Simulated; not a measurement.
Ionisation of neutral astatine, [Hg] 6p5, to [Hg] 6p4 as the strength of local exchange is varied. Method: Dirac Kohn-Sham, Slater X-alpha exchange (alpha = 2/3 is LDA exchange), no correlation, spin-unpolarised, spherical densities, finite nucleus; open shells are shared between the two j in proportion to 2j + 1; Fermi nuclear charge, rms radius 5.5391 fm; computed with a radial shooting solver on a logarithmic mesh with Libxc functionals.

alpha,E(At) (hartree),exchange (hartree),IE (eV),-e of the level emptied (eV),<r> of it (bohr)
0.667,-22898.7547,-394.6129,9.740,4.979 (6p3/2),2.800
0.839,-23000.7448,-498.6242,11.469,6.440 (6p3/2),2.671
0.881,-23025.7195,-524.1622,11.911,6.818 (6p3/2),2.642
0.903,-23038.8125,-537.5611,12.145,7.020 (6p3/2),2.627
0.939,-23060.2536,-559.5190,12.533,7.355 (6p3/2),2.604
0.964,-23075.1551,-574.7913,12.805,7.591 (6p3/2),2.588

NIST Atomic Spectra Database: 9.318 eV (measured). The central value is not met in this range of alpha. Spin polarisation and multiplet splitting are left out, so open shells lie too high by an amount that depends on their filling. Sharing an open shell by 2j + 1 raises it above the true ground level by a part of the spin-orbit splitting, which enters the differences from NIST.

Beside tabulated values, note that spin-unpolarised runs miss the spin-polarisation part of the exchange energy of open shells.

Timing: 12 timed runs behind this needed 0.16 to 0.18 s of wall time each (median 0.17 s), on one thread (processor not recorded).
